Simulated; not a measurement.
`CB(C)[SiH3]` and `CB(C)CCl` differ in one atom or group.

PBE0-D4/def2-TZVP geometries, multiplicity 1. Each molecule was computed in one conformer, which needn't be the lowest.

| property | `CB(C)[SiH3]` |
| --- | --- |
| HOMO energy (B3LYP/def2-TZVPP) / eV | -7.42 |
| HOMO energy (PBE0/def2-TZVPP) / eV | -7.59 |
| HOMO–LUMO gap (PBE/def2-TZVPP) / eV | 4.12 |
| LUMO energy (ωB97M-V/def2-TZVPP) / eV | 0.66 |
| size of the dipole moment (PBE/def2-TZVPP) / D | 1.40 |
| size of the dipole moment (ωB97M-V/def2-TZVPP) / D | 1.38 |

Task: Give the same properties after the change, and the shifts. (Best estimate.)

Result: The calculation gave: 
| property | `CB(C)CCl` | shift |
| --- | --- | --- |
| HOMO energy (B3LYP/def2-TZVPP) / eV | -7.88 | -0.46 |
| HOMO energy (PBE0/def2-TZVPP) / eV | -8.10 | -0.51 |
| HOMO–LUMO gap (PBE/def2-TZVPP) / eV | 5.05 | 0.93 |
| LUMO energy (ωB97M-V/def2-TZVPP) / eV | 1.31 | 0.65 |
| size of the dipole moment (PBE/def2-TZVPP) / D | 1.62 | 0.22 |
| size of the dipole moment (ωB97M-V/def2-TZVPP) / D | 1.75 | 0.37 |

With PBE0 the HOMO falls by 0.51 eV and the LUMO rises by 0.63 eV, so the gap widens by about 1.14 eV. PBE moves the HOMO by -0.35 eV and ωB97M-V by -0.63 eV. Dipoles are sizes alone; their direction can turn.

B3LYP here is the variant with VWN-RPA as its local correlation; programs differ in this.

Positive LUMOs are unbound, so they and the gaps depend on the basis.

Wall times of runs on species here (13 atoms): PBE0-D4/def2-TZVPP single point (2 runs), 2.2 to 2.9 s each; B97M-V/def2-TZVPP single point, 7 s; wB97M-V/def2-TZVPP single point (2 runs), 8.5 to 9 s each; PBE0-D4/def2-TZVP relaxation (2 runs), 43 to 44 s each; PBE0-D4/def2-TZVP vibrational analysis, 1.8 min. They ran on 4 threads of Arm Neoverse V2 or Intel Xeon Platinum 8488C. The hosts were shared, so the times are rough. The program was a development build.
